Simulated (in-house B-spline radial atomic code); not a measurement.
Spin-orbit splittings of orbital energies (j = l + 1/2 less j = l - 1/2) and ratios of mean radii (lower j over upper j) along the 50-electron series, configuration [Kr] 4d10 4f4. Computed with an all-electron radial atomic-structure program (B-spline basis): Dirac-Hartree-Fock, average of the configuration, finite nuclei.

For ions that NIST doesn't list, the configuration is carried over from the isoelectronic series.

```tsv
ion	Z	splitting of 4p (eV)	radius ratio of 4p	splitting of 4d (eV)	radius ratio of 4d	splitting of 3p (eV)	radius ratio of 3p
Ac39+	89	222.23	0.91995	43.874	0.97641	759.31	0.89421
Th40+	90	236.77	0.91794	46.61	0.97592	804.62	0.89142
Pa41+	91	?	?	?	?	?	?
U42+	92	268.31	0.91379	52.466	0.97491	902.43	0.88563
Np43+	93	285.39	0.91163	55.594	0.97439	955.19	0.88264
Pu44+	94	303.37	0.90943	58.861	0.97386	1010.62	0.87959
Am45+	95	322.34	0.90717	62.272	0.97333	1068.93	0.87646
Cm46+	96	342.35	0.90484	65.829	0.97279	1130.29	0.87326
Bk47+	97	?	?	?	?	?	?
Cf48+	98	385.62	0.90003	73.405	0.97168	1262.56	0.86664
Es49+	99	409	0.89754	77.432	0.97111	1333.85	0.86322
Fm50+	100	433.64	0.89498	81.624	0.97054	1408.8	0.85971
Md51+	101	459.59	0.89235	85.987	0.96996	1487.63	0.85612
No52+	102	?	?	?	?	?	?
Lr53+	103	515.73	0.88689	95.243	0.96877	1657.69	0.84869
Rf54+	104	546.07	0.88406	100.15	0.96816	1749.41	0.84483
Db55+	105	578.03	0.88114	105.24	0.96754	1845.91	0.84088
Sg56+	106	611.71	0.87815	110.53	0.96692	1947.46	0.83683
Bh57+	107	647.2	0.87508	116.01	0.96629	2054.34	0.83267
Hs58+	108	684.61	0.87192	121.71	0.96565	2166.88	0.82841
Mt59+	109	724	0.86868	127.61	0.965	2285.26	0.82405
```

Problem. Fill in the row of Pa41+.

Solution. splitting of 4p (eV): 252.13; radius ratio of 4p: 0.91589; splitting of 4d (eV): 49.472; radius ratio of 4d: 0.97542; splitting of 3p (eV): 852.31; radius ratio of 3p: 0.88855.

Problem. Fill in the row of Bk47+.

Solution. splitting of 4p (eV): 363.42; radius ratio of 4p: 0.90247; splitting of 4d (eV): 69.539; radius ratio of 4d: 0.97224; splitting of 3p (eV): 1194.77; radius ratio of 3p: 0.86999.

Problem. Fill in the row of No52+.

Solution. splitting of 4p (eV): 486.94; radius ratio of 4p: 0.88966; splitting of 4d (eV): 90.525; radius ratio of 4d: 0.96937; splitting of 3p (eV): 1570.53; radius ratio of 3p: 0.85245.

Problem. With what power of Z does the column «splitting of 3p (eV)» change over this range?

Solution. A fit of the logarithm of its size against log Z from Z = 89 to 109 has slope 5.43. An unscreened hydrogenic electron would give 4 at low Z; screening and relativity both raise the apparent power.

Time and hardware: 21 timed runs behind this took 0.54 to 1.5 s of wall time each (median 0.88 s), on one thread (processor not recorded).
